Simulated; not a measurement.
Values are calculated unless marked as measured or tabulated.
Np I, 93 electrons, occupied as [Rn] 5f3 6d2 7s2 (not the ground configuration).

Level of theory: Dirac Kohn-Sham, PBEsol, spin-unpolarised, spherical densities, point nucleus; open shells fill j = l - 1/2 first (a radial shooting solver on a logarithmic mesh with Libxc functionals).

Energy parts (eV):
total: -785656.64
kinetic: 970123.40
electron-nucleus: -2034800.58
Hartree: 292110.68
exchange-correlation: -13090.14

Orbitals (lengths in bohr, moments of r in powers of bohr; r(90%) holds 90 % of the orbital's charge):
orbital,occ.,eigenvalue (eV),r(90%)
1s1/2,2,-118904.7,0.0249
2s1/2,2,-22301.16,0.0880
2p1/2,2,-21506.84,0.0762
2p3/2,4,-17466.84,0.0899
3s1/2,2,-5652.987,0.214
3p1/2,2,-5293.085,0.206
3p3/2,4,-4359.567,0.232
3d3/2,4,-3794.127,0.207
3d5/2,6,-3605.952,0.214
4s1/2,2,-1453.235,0.450
4p1/2,2,-1290.861,0.453
4p3/2,4,-1046.021,0.505
4d3/2,4,-788.7902,0.512
4d5/2,6,-743.9401,0.527
4f5/2,6,-405.6506,0.534
4f7/2,8,-393.8505,0.542
5s1/2,2,-328.4773,0.922
5p1/2,2,-264.9326,0.965
5p3/2,4,-205.9825,1.08
5d3/2,4,-113.1192,1.23
5d5/2,6,-104.3170,1.27
6s1/2,2,-52.1785,2.02
6p1/2,2,-33.3770,2.28
6p3/2,4,-23.3285,2.63
5f5/2,3,-7.4622,2.12
5f7/2,0,-6.4213,2.19
7s1/2,2,-4.6123,5.63
6d3/2,2,-3.2978,4.54
6d5/2,0,-2.6782,4.87

The highest occupied level is 6d3/2 at -3.298 eV. The configuration is held as typed, so some empty levels lie below it. Summed over all electrons, <r^2> = 103.1 bohr^2, which gives a Langevin (diamagnetic) susceptibility term of -81.6 x 10^-6 cm^3/mol.

Timing: the calculation behind this took 0.32 s on one thread (processor not recorded).
